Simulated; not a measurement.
Reactions of `C[O][Ti]([OH])([F])[F]`.

Isolated molecules relaxed with PBE0-D4/def2-TZVP; ΔE leaves out vibrations. CBS: MP2 limit from def2 TZ/QZ plus the TZ coupled-cluster correction, frozen cores. This one scheme is used for every species. Functionals use def2-TZVPP. B3LYP here is the variant with VWN-RPA as its local correlation; programs differ in this. Elements past krypton have def2 core potentials. For Ge, Se, Sn, Ti outer-core shells are correlated without core-valence functions, which leaves a few kJ/mol of doubt a bond. Scalar relativity is left out up to krypton. One conformer a species, not always the lowest.

```tsv
reaction	r2SCAN-D4 (kJ/mol)	HF/CBS(def2) (kJ/mol)	B3LYP-D4 (kJ/mol)	CCSD(T)/CBS(def2) (kJ/mol)
`C[O][Ti]([OH])([F])[F]` + `C#C[SiH](Cl)OC` → `C#[C][Ti]([OH])([F])[F]` + `CO[SiH](Cl)OC`	47	35	48	44
`C[O][Ti]([OH])([F])[F]` + H–F → `[OH][Ti]([F])([F])[F]` + CH₃OH	-32	-37	-26	-17
`C[O][Ti]([OH])([F])[F]` + `C[NH][GeH]([OH])[Cl]` → `C[NH][GeH]([Cl])[O]C` + `[OH][Ti]([OH])([F])[F]`	19	20	18	19
`C[O][Ti]([OH])([F])[F]` + `[SiH3]OBO[SiH3]` → `C[O][Ti]([OH])([F])[O][SiH3]` + `FBO[SiH3]`	14	3	10	5
`C[O][Ti]([OH])([F])[F]` + `C[O][Sn][OH]` → `[OH][Ti]([OH])([F])[F]` + `C[O][Sn][O]C`	26	24	24	26
`C[O][Ti]([OH])([F])[F]` + `Cl[SiH2][SeH]` → `[OH][Ti]([F])([F])[SeH]` + `CO[SiH2]Cl`	-7	-6	-7	-6
`C[O][Ti]([OH])([F])[F]` + `C[NH][GeH]([F])[Cl]` → `[OH][Ti]([F])([F])[F]` + `C[NH][GeH]([Cl])[O]C`	2	10	5	6
`C[O][Ti]([OH])([F])[F]` + `[CH3][Al-]1([OH])[O]C=CC=[O+]1` → `[OH][Ti-]1([F])([F])[O]C=CC=[O+]1` + `C[O][Al]([CH3])[OH]`	97	99	98	90
`C[O][Ti]([OH])([F])[F]` + `N[SiH2][AlH2]` → `CN[SiH2][AlH2]` + `[OH][Ti]([OH])([F])[F]`	8	14	10	8
`C[O][Ti]([OH])([F])[F]` + `C[Se][Al]([F])[F]` → `C[Se][Ti]([OH])([F])[F]` + `C[O][Al]([F])[F]`	24	35	24	24
```

Largest T1 diagnostic: 0.023, for `[OH][Ti-]1([F])([F])[O]C=CC=[O+]1`.

Wall times of runs on species here (2 to 15 atoms): PBE0-D4/def2-TZVPP single point (27 runs), 0.15 to 14 s each on 2 to 4 threads, plus one NVIDIA H100 GPU for 8 of the runs; PBE0-D4/def2-TZVP vibrational analysis (20 runs), 1.2 s to 3.4 min each on 2 to 4 threads, plus one NVIDIA H100 GPU for 5 of the runs. They ran on various AMD EPYC and Arm Neoverse processors (where recorded). Some hosts and some GPUs were shared, so the times are rough. The program was a development build.
